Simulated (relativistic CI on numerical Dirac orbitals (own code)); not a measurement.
**Line list: Electric-dipole lines, Hs LXIV**

Calculated at this level of theory: Dirac-Coulomb-Breit CI, KLI orbitals optimised for each configuration, model QED (radiative potential, 1s self-energy scaled to tabulated hydrogen-like ionisation energies), unscaled Slater integrals (own radial code, finite nucleus).

CI space (outside the closed core [Ar] 3d10): 4s2.4p6.4d9, 4s2.4p6.4d8.4f, 4s2.4p5.4d10, 4s2.4p5.4d9.4f, 4s.4p6.4d10, 4s.4p6.4d9.4f, 4s2.4p6.4d8.5s, 4s2.4p6.4d7.4f.5s, 4s2.4p6.4d8.5p, 4s2.4p5.4d9.5s, 4s2.4p6.4d8.5f, 4s2.4p6.4d7.5s.5p, 4p6.4d10.4f, 4s2.4p5.4d9.5d, 4s2.4p6.4d8.6p, 4p6.4d10.5p, 4p6.4d9.4f2, 4p6.4d8.4f3, 4p5.4d10.4f2, 4p5.4d9.4f3, 4p6.4d8.4f2.5s, 4s2.4p6.4d7.5s2, 4s2.4p6.4d6.4f.5s2, 4s2.4p5.4d7.4f.5s2, 4s.4p6.4d7.4f.5s2, 4p6.4d10.5s, 4p5.4d10.4f.5s. Double excitations out of closed p, d and f shells are left out; levels of such configurations are missing from the list, as are those of other unlisted configurations, and high levels can miss mixing partners. These lack a partner that the ground configuration has and come out too high: 4s2.4p6.4d8.5p, 4s2.4p5.4d9.5s, 4s2.4p6.4d8.5f, 4s2.4p5.4d9.5d, 4s2.4p6.4d8.6p.

```csv
λ vac (Å),Lower,Upper,A (s⁻¹),log gf,S velocity/length
7.6730,4s2.4p6.4d9 2D_5/2 [1],4s2.4p5.4d9.5s 2F°_7/2 [293],1.55e+13,0.04,0.93
8.8180,4s2.4p6.4d9 2D_5/2 [1],4s2.4p6.4d8.5p 2F°_7/2 [185],1.65e+13,0.19,0.93
8.8444,4s2.4p6.4d9 2D_5/2 [1],4s2.4p6.4d8.5p 2D°_5/2 [182],1.09e+13,-0.11,0.92
8.8469,4s2.4p6.4d9 2D_3/2 [2],4s2.4p6.4d8.5p 2D°_3/2 [205],2.58e+13,0.08,0.93
11.867,4s2.4p6.4d9 2D_3/2 [2],4s2.4p5.4d10 2P°_1/2 [161],4.76e+13,0.30,0.98
11.887,4s2.4p6.4d8.4f 2K°_15/2 [54],4s2.4p5.4d9.4f 2I_13/2 [256],2.68e+13,0.90,0.91
11.898,4s2.4p6.4d8.4f 2K°_13/2 [37],4s2.4p5.4d9.4f 2I_11/2 [213],2.72e+13,0.84,0.91
22.553,4s2.4p6.4d9 2D_5/2 [1],4s2.4p6.4d8.4f 2P°_3/2 [69],1.50e+13,0.66,0.78
22.880,4s2.4p6.4d9 2D_5/2 [1],4s2.4p6.4d8.4f 2D°_5/2 [61],1.05e+13,0.69,0.70
22.884,4s2.4p6.4d9 2D_5/2 [1],4s2.4p6.4d8.4f 2F°_7/2 [60],1.10e+13,0.84,0.78
22.966,4s2.4p6.4d9 2D_3/2 [2],4s2.4p6.4d8.4f 2F°_5/2 [83],1.14e+13,0.73,0.78
23.215,4s2.4p6.4d9 2D_3/2 [2],4s2.4p6.4d8.4f 2D°_3/2 [82],7.60e+12,0.39,0.69
25.692,4s2.4p6.4d8.4f 2F°_5/2 [3],4s2.4p5.4d9.4f 4D_3/2 [97],2.60e+12,0.01,0.85
25.760,4s2.4p6.4d8.4f 4P°_3/2 [4],4s2.4p5.4d9.4f 4P_1/2 [99],5.47e+12,0.04,0.86
25.836,4s2.4p6.4d8.4f 2H°_11/2 [20],4s2.4p5.4d9.4f 2G_9/2 [120],2.80e+12,0.45,0.86
25.855,4s2.4p6.4d8.4f 4I°_15/2 [15],4s2.4p5.4d9.4f 4H_13/2 [116],5.03e+12,0.85,0.85
25.882,4s2.4p6.4d8.4f 2I°_13/2 [6],4s2.4p5.4d9.4f 2H_11/2 [100],5.20e+12,0.80,0.85
25.927,4s2.4p6.4d8.4f 4F°_7/2 [5],4s2.4p5.4d9.4f 4F_5/2 [96],2.92e+12,0.25,0.87
25.939,4s2.4p6.4d8.4f 4H°_13/2 [18],4s2.4p5.4d9.4f 4G_11/2 [118],3.80e+12,0.66,0.85
26.014,4s2.4p6.4d8.4f 4H°_11/2 [9],4s2.4p5.4d9.4f 4G_9/2 [101],4.52e+12,0.66,0.86
26.019,4s2.4p6.4d8.4f 2H°_9/2 [12],4s2.4p5.4d9.4f 2G_7/2 [104],2.71e+12,0.34,0.87
26.035,4s2.4p6.4d8.4f 4G°_11/2 [24],4s2.4p5.4d9.4f 2G_9/2 [123],2.90e+12,0.47,0.87
26.108,4s2.4p6.4d8.4f 4G°_9/2 [7],4s2.4p5.4d9.4f 2G_7/2 [98],3.98e+12,0.51,0.87
27.212,4s2.4p6.4d8.4f 4G°_9/2 [7],4s2.4p5.4d9.4f 4G_9/2 [89],1.24e+12,0.14,0.93
27.365,4s2.4p6.4d8.4f 2H°_9/2 [12],4s2.4p5.4d9.4f 2H_9/2 [95],1.82e+12,0.31,0.93
27.605,4s2.4p6.4d8.4f 2I°_13/2 [6],4s2.4p5.4d9.4f 2I_13/2 [87],1.16e+12,0.27,0.96
28.244,4s2.4p6.4d9 2D_3/2 [2],4s2.4p6.4d8.4f 2D°_3/2 [71],2.22e+12,0.03,0.64
28.708,4s2.4p6.4d9 2D_3/2 [2],4s2.4p6.4d8.4f 2F°_5/2 [70],1.54e+12,0.06,0.74
28.774,4s2.4p6.4d9 2D_5/2 [1],4s2.4p6.4d8.4f 2F°_7/2 [28],1.47e+12,0.17,0.73
28.783,4s2.4p6.4d9 2D_5/2 [1],4s2.4p6.4d8.4f 2F°_5/2 [27],1.49e+12,0.05,0.63
```

Terms are leading LS components. Brackets give the number of a level in order of energy, since labels repeat. The list gives strong lines, with weight on those to low levels, among the lowest 400 of 8065 levels, so that lines to higher ones, which can be the strongest, are missing. Levels whose partners in the same complex of configurations lie outside the list can be far off, and so can their lines. Rates are taken at the computed energies, electric ones in the length gauge. A velocity-to-length ratio far from 1 marks an uncertain rate.

At this charge energies of transitions that change n are usually good to better than 1 %, and those within a shell (Δn = 0) to a few per cent.

LS names give the leading component of a level, which can be under half, so a name can repeat, a term be missing and a line seem to break the LS rules.

The calculation behind this needed 17 s of wall time on one thread of Arm Neoverse N1. The host was shared with other jobs, which can slow a run.
